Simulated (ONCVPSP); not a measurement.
## Transferability test, ONCV potential for Al

```
Element                 : Al
Generator               : ONCVPSP 4.0.1
Type                    : optimised norm-conserving Vanderbilt (ONCV)
Functional              : PBE
Relativity              : scalar-relativistic
Frozen core             : [He]
Valence charge          : 11
Reference configuration : 2s2 2p6 3s2 3p1
Partial waves           : 2s+3s: rc 1.10 bohr, ncon 4, nbas 7, qcut 9.3 1/bohr, 3 projectors, debl 3.6 Ha; 2p+3p: rc 0.90 bohr, ncon 3, nbas 6, qcut 15 1/bohr, 2 projectors; d scattering state at 0.09 Ha: rc 0.95 bohr, ncon 4, nbas 7, qcut 8.7 1/bohr, 2 projectors, debl 3.1 Ha
Local potential         : polynomial inside 0.65 bohr (lpopt 3, dvloc0 0 Ha)
Core correction         : none
```

Energies are relative to the spin-unpolarised reference configuration 2s2 2p6 3s2 3p1; without spin polarisation the order of configurations can differ from experiment. Not all tests gave a result: 1 of 4 tests not solved or not reliable.

```json
{"valence configuration": "2s2 2p6 3s2 3p0", "charge": "+1", "ΔE all-electron (eV)": "5.761", "error AE − PS (meV)": "+0.3"}
{"valence configuration": "2s2 2p6 3s1 3p0", "charge": "+2", "ΔE all-electron (eV)": "24.987", "error AE − PS (meV)": "-0.4"}
{"valence configuration": "2s2 2p5 3s2 3p1", "charge": "+1", "ΔE all-electron (eV)": "82.813", "error AE − PS (meV)": "+238"}
```

The ONCVPSP run behind this took 3.6 s of wall time on one thread (processor not recorded).
